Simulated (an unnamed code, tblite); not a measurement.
Forces on InMe2(OH) (C₂H₇InO) at its PBE-D4/def2-SVP geometry. The state is a singlet with charge 0.

In the def2 sets In takes a core potential; there is no spin–orbit coupling. The xTB rows come from tblite.

GFN1-xTB (tblite), largest force 0.85 eV/Å:

```xyz
11
positions Å, forces eV/Å
C    -2.126   -0.126    0.205   -0.728   -0.094    0.125
C     1.789   -0.927   -0.347    0.696   -0.414   -0.139
In    0.002    0.263    0.034   -0.140    0.356    0.058
O     0.294    2.263    0.324    0.844   -0.048   -0.076
H    -2.452   -0.926   -0.485    0.070    0.428    0.345
H    -2.669    0.812   -0.018    0.122   -0.554    0.106
H    -2.353   -0.435    1.244   -0.002    0.140   -0.523
H     1.899   -1.690    0.449    0.048    0.359   -0.433
H     2.690   -0.285   -0.367   -0.400   -0.437   -0.012
H     1.685   -1.445   -1.320    0.160    0.232    0.490
H     1.241    2.497    0.281   -0.670    0.032    0.057
```

GFN2-xTB (tblite), largest force 1.06 eV/Å:

```
C -1.023 -0.196 0.130
C 0.844 -0.610 -0.184
In -0.038 0.963 0.136
O 0.883 -0.459 -0.153
H 0.138 0.402 0.340
H 0.298 -0.487 0.114
H 0.080 0.154 -0.530
H -0.025 0.401 -0.442
H -0.402 -0.332 0.003
H 0.090 0.269 0.528
H -0.845 -0.106 0.057
```

PBE-D4/def2-TZVP (unnamed code), largest force 0.31 eV/Å:

```
C -0.173 -0.007 0.027
C 0.150 -0.078 -0.028
In -0.027 0.018 -0.001
O 0.175 -0.092 -0.027
H 0.101 0.222 0.194
H 0.147 -0.262 0.066
H 0.050 0.079 -0.288
H -0.024 0.205 -0.227
H -0.261 -0.176 0.008
H 0.036 0.136 0.274
H -0.173 -0.045 0.004
```

Wall times with 11 atoms in the input: PBE-D4/def2-TZVP single point in the unnamed code, 3.5 s on 2 threads, on Intel Xeon Platinum 8488C. Each time covers all that its run computed. The hosts were shared, so the times are rough. The unnamed code was a development build.
